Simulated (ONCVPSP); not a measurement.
**Cutoff test, No, ONCV**

```json
{"Element": "No (Z = 102)", "Generator": "ONCVPSP 4.0.1", "Type": "optimised norm-conserving Vanderbilt (ONCV)", "Functional": "PBEsol", "Relativity": "fully relativistic", "Frozen core": "[Xe] 4f14 5d10 5f14", "Valence charge": "10", "Reference configuration": "6s2 6p6 7s1 (charge +1)", "Partial waves": "6s+7s: rc 1.55 bohr, ncon 4, nbas 8, qcut 6.3 1/bohr, 2 projectors; 6p: rc 2.35 bohr, ncon 5, nbas 8, qcut 6.9 1/bohr, 2 projectors, debl 2.7 Ha; d scattering state at 0.34 Ha: rc 2.55 bohr, ncon 3, nbas 8, qcut 3.2 1/bohr, 3 projectors, debl 2.9 Ha", "Local potential": "polynomial inside 1.45 bohr (lpopt 2, dvloc0 0 Ha)", "Core correction": "Teter function, fcfact 4, rcfact 1.75"}
```

Open shells are filled in proportion to 2j + 1.

In the d channel the program set the typed energies aside and used 0.050, 2.950, 5.850 Ha (j = l + 1/2; the other j can differ).

For each optimised wave give the share of its norm inside rc, the residual kinetic energy above qcut (Ha) and the cutoffs (Ha) for errors of 10, 1, 0.1 and 0.01 mHa per electron.

```csv
wave,norm inside rc,residual KE,10 mHa,1 mHa,0.1 mHa,0.01 mHa
6s,0.828,4.6e-04,14.9,18.8,56.3,76.0
7s,0.043,1.3e-04,12.1,16.6,20.6,46.6
6p j=3/2,0.888,4.9e-07,10.4,15.2,18.6,21.0
p projector 2 j=3/2,0.179,1.2e-06,11.1,16.3,19.5,21.9
6p j=1/2,0.970,2.7e-07,7.1,9.4,16.6,19.9
p projector 2 j=1/2,0.251,1.8e-06,7.1,15.2,19.3,22.1
d projector 1 j=5/2,0.156,1.4e-03,3.7,5.6,27.0,49.6
d projector 2 j=5/2,0.153,1.5e-01,6.8,13.0,42.9,54.9
d projector 3 j=5/2,0.116,1.4e+00,10.6,15.0,60.5,94.0
d projector 1 j=3/2,0.496,4.0e-03,4.5,9.8,38.4,71.0
d projector 2 j=3/2,0.161,2.0e-01,7.2,20.6,48.1,74.6
d projector 3 j=3/2,0.122,1.4e+00,10.7,18.1,62.6,108.4
```

The occupied waves need 19 Ha and 56 Ha for 1 and 0.1 mHa. Note: ghosts flagged at negative energy: d3/2 at -864.6 eV; GHOST(+) flagged for s at 192.7 eV, d5/2 at 418.1 eV. A true bound ghost makes a file unfit for plane-wave use.

The ONCVPSP run behind this took 9.4 s of wall time on one thread (processor not recorded).
